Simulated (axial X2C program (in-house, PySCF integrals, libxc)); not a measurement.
# Spin–orbit effects down a group: molecules with C (ions), CCSD(T)

All values come from calculations with an in-house all-electron X2C program for linear molecules (integrals from PySCF), spin-free (one-electron X2C) or two-component (2c: spin–orbit coupling with atomic mean-field Coulomb and Gaunt terms, which also bring small scalar terms), in Dyall basis sets with cores contracted in-house; open shells are unrestricted.

Basis sets: Ba dyall-cv3z, Be dyall-cv3z, C dyall-v3z, Ca dyall-cv3z, Ra dyall-cv3z, Sr dyall-cv3z. Frozen shells (counts by l): BeC⁺ C 1s, Be 1s, 5 electrons correlated; CaC⁺ Ca 2s1p, C 1s, 13 electrons correlated; SrC⁺ Sr 3s2p1d, C 1s, 13 electrons correlated; BaC⁺ Ba 4s3p2d, C 1s, 13 electrons correlated; RaC⁺ Ra 5s4p3d1f, C 1s, 13 electrons correlated. Coupled cluster in natural virtuals with an MP2 remainder. Where the outer core of a metal is frozen, bonds come out longer and ionisation energies lower. Frozen cores can differ along the series, which adds to the trend.

```csv
molecule,spin-free state,Re (Å),ωe (cm⁻¹),De (eV),2c state,Re 2c (Å),ωe 2c (cm⁻¹),De 2c (eV)
BeC⁺,"M_S = 3/2, Λ = 0",1.580,1129.4,2.65,Ω = 3/2,1.580,1129.4,2.65
CaC⁺,"M_S = 3/2, Λ = 0",2.184,587.2,2.11,Ω = 3/2,2.184,587.3,2.11
SrC⁺,?,?,?,?,?,?,?,?
BaC⁺,"M_S = 3/2, Λ = 0",2.427,480.6,2.67,Ω = 3/2,2.427,480.6,2.67
RaC⁺,"M_S = 3/2, Λ = 0",2.520,457.0,2.15,Ω = 3/2,2.516,458.5,2.16
```

Problem. Estimate the 2c Re and ωe of SrC⁺ as the mean of its neighbours in the table.

Solution. Re ≈ 2.306 Å, ωe ≈ 534.0 cm⁻¹. The CCSD(T) runs give the row below, so the estimate misses by -0.011 Å and 14.2 cm⁻¹.

```
molecule   spin-free state  Re (Å)  ωe (cm⁻¹)  De (eV)  2c state  Re 2c (Å)  ωe 2c (cm⁻¹)  De 2c (eV)
    SrC⁺  M_S = 3/2, Λ = 0   2.317      519.7     2.16   Ω = 3/2      2.317         519.7        2.16
```

Fragments in 2c: C + Be+, Ca+ + C, Sr+ + C, Ba+ + C, Ra+ + C. Each entry is the lowest single determinant of a limited PBE0 search at one distance. De goes to single-determinant-based atoms at the same level (for ions the charge split of lowest energy) and is withheld (n/a) where an atom does not fit its ground term or J level. Main or longest-lived isotopes. One determinant is a doubtful description, or other states lie close, for BeC⁺, CaC⁺, SrC⁺, BaC⁺, RaC⁺; these need not be ground states, and all values refer to the states named. With several unpaired electrons the Ω given is that of one determinant, not necessarily of the lowest component. Some light 2c atoms are not at their ground J level, so De misses part of their lowering (0.04 eV or less).

Time and hardware: 10 timed runs behind this (inputs of 2 atoms) took 3.1 to 51 s of wall time each (median 32 s), on one thread of various Arm Neoverse and Intel Xeon processors. The hosts were shared with other jobs.
